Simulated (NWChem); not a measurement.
System: AlH2OF3; SMILES of its parts O.[F][Al]([F])[F]

```xyz
7

Al     0.1750    -0.0559    -0.1837
F      1.7906    -0.4233    -0.1562
F     -0.8991    -1.3062    -0.4367
F     -0.2661     1.4628    -0.7124
O     -0.3672     0.2512     1.6627
H     -0.7216     1.1480     1.7595
H     -1.0681    -0.3706     1.9101
```
Atoms are numbered in this order, from 1.

Structure relaxed at the PBE0/def2-SVP level.

 Unshifted, non-relativistic core excitations; the lowest 4 roots alone, so stronger bands may lie above.

List the first Al K-edge excitations from BHandHLYP/6-311G** (spherical d), restricted-window TDA (NWChem).


| state | energy (eV) | dipole oscillator strength | leading excitation (squared amplitude) |
|---|---|---|---|
| S1 | 1547.4 | 0.0001 | 1s of atom 1 or its equivalents → LUMO (0.58) |
| S2 | 1548.6 | 0.0029 | 1s of atom 1 or its equivalents → LUMO+1 (0.51) |
| S3 | 1550.2 | 0.0009 | 1s of atom 1 or its equivalents → LUMO+2 (0.92) |
| S4 | 1550.3 | 0.0028 | 1s of atom 1 or its equivalents → LUMO+3 (0.74) |
